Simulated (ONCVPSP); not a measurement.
## neptunium (Np), ONCV: configuration errors across variants

* Element: Np
* Generator: ONCVPSP 4.0.1
* Type: optimised norm-conserving Vanderbilt (ONCV)
* Functional: PBEsol
* Relativity: scalar-relativistic
* Frozen core: [Xe] 4f14 5d10
* Valence charge: 15
* Reference configuration: 5f4 6s2 6p6 6d2 7s1
* Partial waves: 6s+7s: rc 2.55 bohr, ncon 3, nbas 7, qcut 4.3 1/bohr, 2 projectors; 6p: rc 2.00 bohr, ncon 4, nbas 8, qcut 4 1/bohr, 2 projectors, debl 1.1 Ha; 6d: rc 3.30 bohr, ncon 3, nbas 7, qcut 3.9 1/bohr, 2 projectors, debl 1.8 Ha; 5f: rc 1.35 bohr, ncon 4, nbas 7, qcut 8.1 1/bohr, 2 projectors, debl 0.5 Ha
* Local potential: polynomial inside 1.05 bohr (lpopt 5, dvloc0 1 Ha)
* Core correction: Teter function, parameters optimised by the program

All-electron excitation energies from the reference (eV): (1) 5f4 6s2 6p6 6d1 7s2 -2.119; (2) 5f4 6s2 6p6 6d1 7s1 4.737; (3) 5f4 6s2 6p6 6d1 7s0 16.974; (4) 5f4 6s2 6p6 6d1 7s0 7p1 8.899.

A true bound ghost makes a file unfit for plane-wave use even where its test errors are small: the radial tests pick states by their node count and pass the ghost by.

Errors AE − PS in meV (a dash: test not solved or not reliable):

| change | (1) | (2) | (3) | (4) | bound ghosts | GHOST(+) flags above zero |
| --- | --- | --- | --- | --- | --- | --- |
| base | -6.7 | -5.1 | -7.6 | -3.8 | s, p | d, f |
| all radii but the core radius scaled by about 0.78 (s 1.98, p 1.56, d 2.56, f 1.06 bohr); local potential polynomial inside 0.82 bohr (lpopt 5, dvloc0 1 Ha) | -4.1 | -4.6 | -7.5 | -3.5 | s, p, d, f | s |
| all radii but the core radius scaled by about 0.90 (s 2.30, p 1.80, d 2.98, f 1.22 bohr); local potential polynomial inside 0.94 bohr (lpopt 5, dvloc0 1 Ha) | -6.1 | -5.4 | -8.0 | -4.0 | s, p, d | s, f |
| all radii but the core radius scaled by about 1.05 (s 2.68, p 2.10, d 3.46, f 1.42 bohr); local potential polynomial inside 1.10 bohr (lpopt 5, dvloc0 1 Ha) | -7.2 | -5.0 | -7.5 | -3.7 | s, p | d, f |
| all radii but the core radius scaled by about 1.10 (s 2.80, p 2.20, d 3.62, f 1.48 bohr); local potential polynomial inside 1.16 bohr (lpopt 5, dvloc0 1 Ha) | -1.8 | -2.4 | -7.1 | -3.1 | s, p | d |
| all radii but the core radius scaled by about 1.19 (s 3.02, p 2.38, d 3.92, f 1.60 bohr); local potential polynomial inside 1.24 bohr (lpopt 5, dvloc0 1 Ha) | -4.0 | -2.1 | -6.3 | -1.4 | s | p |
| all radii but the core radius scaled by about 1.24 (s 3.16, p 2.48, d 4.08, f 1.68 bohr); local potential polynomial inside 1.30 bohr (lpopt 5, dvloc0 1 Ha) | -5.0 | -1.3 | -5.4 | -0.2 | s, d | p |
| all radii but the core radius scaled by about 1.32 (s 3.36, p 2.64, d 4.36, f 1.78 bohr); local potential polynomial inside 1.38 bohr (lpopt 5, dvloc0 1 Ha) | +2.1 | +3.1 | +0.1 | +5.0 | s | p, d |

Give the same row for: all radii but the core radius scaled by about 0.85 (s 2.16, p 1.70, d 2.80, f 1.14 bohr); local potential polynomial inside 0.90 bohr (lpopt 5, dvloc0 1 Ha).

-5.4, -5.1, -7.8, -3.8; bound ghosts: s, p, d; GHOST(+) flags above zero: s, f.

Cost: 9 timed runs behind this took 15 to 17 s of wall time each (median 16 s), on one thread (processor not recorded).
